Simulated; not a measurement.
Reactions of C₅H₁₀O₂ (`CCCC(=O)OC`).

Gas-phase electronic energies from the program, PBE0-D4/def2-TZVP geometries. CCSD(T)/CBS is the MP2 limit (def2-TZVPP, def2-QZVPP) plus CCSD(T) − MP2 in def2-TZVPP, frozen cores. This one scheme is used for every species. def2 core potentials past Kr. For Ge, Se, Sn outer-core shells are correlated without core-valence functions, which leaves a few kJ/mol of doubt a bond. Scalar relativity is left out up to krypton. Each species was taken in one conformer, which may not be the lowest.

Task: Order these by ΔE at CCSD(T)/CBS, lowest first. (An estimate is asked.)
A. `CCCC(=O)OC` + `CCS` → `CCCSCC` + `COC=O`
B. `CCCC(=O)OC` + CH₃OH → `COC(=O)CCO` + `CC`
C. `CCCC(=O)OC` + `C[CH2][SnH3]` → `CC[CH2][SnH3]` + `CCC(=O)OC`
D. `CCCC(=O)OC` + `[CH3][GeH]([OH])[SeH]` → `C[O][GeH]([CH3])[SeH]` + `CCCC(=O)O`
E. `CCCC(=O)OC` + H₂ → `COC=O` + `CCC`

Result: E (-0.30 eV), B (-0.22 eV), C (-0.03 eV), D (+0.18 eV), A (+0.31 eV).

Largest T1 diagnostic: 0.015, for `COC=O`.

Wall-clock times of runs on species here: CCSD(T)/def2-QZVPP single point (3 runs), 0.15 s to 4.8 min each. They ran on 2 threads (processor not recorded). Development build of the program.
